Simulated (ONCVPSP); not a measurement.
arsenic: ONCV pseudisation with PBEsol, scalar-relativistic reference atom.

* Element: arsenic
* Generator: ONCVPSP 4.0.1
* Type: optimised norm-conserving Vanderbilt (ONCV)
* Functional: PBEsol
* Relativity: scalar-relativistic
* Frozen core: [Ar] 3d10
* Valence charge: 5
* Reference configuration: 4s1.75 4p3.25
* Partial waves: 4s: rc 1.60 bohr, ncon 4, nbas 8, qcut 4.4 1/bohr, local; 4p: rc 1.50 bohr, ncon 3, nbas 6, qcut 4.8 1/bohr, 2 projectors, debl 3.6 Ha; d scattering state at 0.31 Ha: rc 1.75 bohr, ncon 4, nbas 7, qcut 5.4 1/bohr, 2 projectors, debl 3.4 Ha
* Local potential: the s channel
* Core correction: Teter function, fcfact 5, rcfact 1.3

All-electron outer shells of the reference configuration (PBEsol, scalar-relativistic, ld1.x):

```json
{"shell": "3p", "level (eV)": "-133.90", "outermost node (bohr)": "0.22", "outermost maximum (bohr)": "0.52"}
{"shell": "3d", "level (eV)": "-41.06", "outermost node (bohr)": "–", "outermost maximum (bohr)": "0.47"}
{"shell": "4s", "level (eV)": "-14.73", "outermost node (bohr)": "0.73", "outermost maximum (bohr)": "1.61"}
{"shell": "4p", "level (eV)": "-5.36", "outermost node (bohr)": "0.78", "outermost maximum (bohr)": "1.97"}
```

Task: Does this generation succeed?

Result: No. ONCVPSP 4.0.1 stopped with "test_data: rc < rc(lloc) for l = 1. Not allowed.": the input breaks a rule of the program: no channel may have a smaller radius than the local channel.

Timing: the ONCVPSP run behind this lasted 0.01 s of wall time on one thread (processor not recorded).
